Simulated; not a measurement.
Input:

Input:
```yaml
crystal:
  periodic: [false, false, false]
  atoms:
    - {symbol: Al, position_ang: [0.51373138, -0.10586590, 0.27596507]}
    - {symbol: C, position_ang: [-0.06661567, 1.32950840, -0.95262906]}
    - {symbol: H, position_ang: [-0.92803417, 1.84076126, -0.51366780]}
    - {symbol: H, position_ang: [-0.38376505, 0.87718242, -1.89651772]}
    - {symbol: H, position_ang: [0.71765315, 2.05903835, -1.15229376]}
    - {symbol: F, position_ang: [-0.63162976, -1.26419730, 0.63230086]}
basis:
  gaussian:
    orbitals: def2-TZVPD
hamiltonian:
  xc: {name: B2PLYP}
total_charge: 1
magnetization: {spin_polarized: false}
correlation: {electrons: outside_noble_gas}
```

Q: Predict the final energy.

A: -381.79371 Eh (B2PLYP/def2-TZVPD). The basis has 147 functions.
